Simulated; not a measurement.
CH3N, SMILES `C=N` (lower singlet) (charge 0, multiplicity 1). This singlet lies 2.96 eV below the relaxed triplet at the level frozen-core CCSD(T)/cc-pVTZ.

Cartesian coordinates (Å):
SMILES: N=C
```xyz
5

C     -0.3845     0.0652     0.0405
N      0.8224     0.4373     0.0197
H     -0.7265    -0.9620    -0.1230
H     -1.1608     0.8060     0.2340
H      1.4494    -0.3465    -0.1712
```
Charge 0, multiplicity 1.

Task: Give the natural occupations of the active orbitals, the CASSCF energy and the corrected energy for frozen-core SC-NEVPT2@CASSCF(2e,2o)/cc-pVTZ // B3LYP-D3(BJ)/def2-TZVP.

Result: 
```
Property                  Result
-------------------  -----------
natural occupations   1.91, 0.09
CASSCF energy        -94.0996 Ha
corrected energy     -94.4397 Ha
```
